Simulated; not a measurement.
Reactions of C$_{4}$H$_{3}$F, SMILES `C#CC=CF`.

Calculated with an electronic-structure code (gas phase, PBE0-D4/def2-TZVP geometries, no zero-point term in ΔE). CCSD(T)/CBS adds triple-zeta CCSD(T) − MP2 to the extrapolated MP2 energy (def2 sets, frozen cores). This one scheme is used for every species, atoms too. Double bonds are as drawn, so ΔE can hold a change between cis and trans. Functionals use def2-TZVPP. Open shells (•) are unrestricted, without spin–orbit coupling. Spin–orbit coupling would lower the free atoms: a little for C, F. Bonds to Se are less sure, by a few kJ/mol each and by 10 to 20 or more in all where they break to atoms, as the def2 sets lack core-valence functions. Scalar relativity is left out up to krypton. One conformer a species, not always the lowest.

| reaction | revPBE-D4 (kJ/mol) | CCSD/CBS(def2) (kJ/mol) | B2PLYP (kJ/mol) | MP2/CBS(def2) (kJ/mol) | CCSD(T)/CBS(def2) (kJ/mol) |
| --- | --- | --- | --- | --- | --- |
| `C#C/C=C/F` + `C#N` → `C#CC#N` + `C=CF` | -9 | 3 | -7 | -3 | 1 |
| `C#C/C=C/F` → 4 C• + F• + 3 H• | 3646 | 3516 | 3584 | 3712 | 3592 |
| `C#C/C=C/F` → `C=C=C=CF` | 15 | 52 | 38 | 59 | 46 |
| `C#C/C=C/F` + CH₄ → `C#C/C=C/C` + H–F | -34 | -47 | -33 | -56 | -47 |
| `C#C/C=C/F` + NH₃ → `N/C=C\F` + acetylene | 48 | 42 | 45 | 49 | 44 |
| `C#C/C=C/F` + H₂ → `C#CC=C` + H–F | -80 | -105 | -92 | -107 | -102 |
| `C#C/C=C/F` + `C[SeH]` → `C#C[Se]C` + `C=CF` | 22 | 18 | 20 | 14 | 17 |
| `C#C/C=C/F` + H–F → `F/C=C/F` + acetylene | 98 | 93 | 91 | 112 | 96 |

Largest T1 diagnostic: 0.015, for `C=C=C=CF`.

Wall times of runs on species here (2 to 11 atoms): revPBE-D4/def2-TZVPP single point (16 runs), 0.1 to 2.4 s each; PBE-D4/def2-TZVPP single point (16 runs), 0.1 to 2.9 s each; PBE0-D4/def2-TZVP relaxation (16 runs), 0.15 to 31 s each; PBE0-D4/def2-TZVP vibrational analysis (16 runs), 0.15 s to 2.3 min each. They ran on 2 to 4 threads of various AMD EPYC, Arm Neoverse and Intel Xeon processors (where recorded). Some hosts were shared, and the program was a development build.
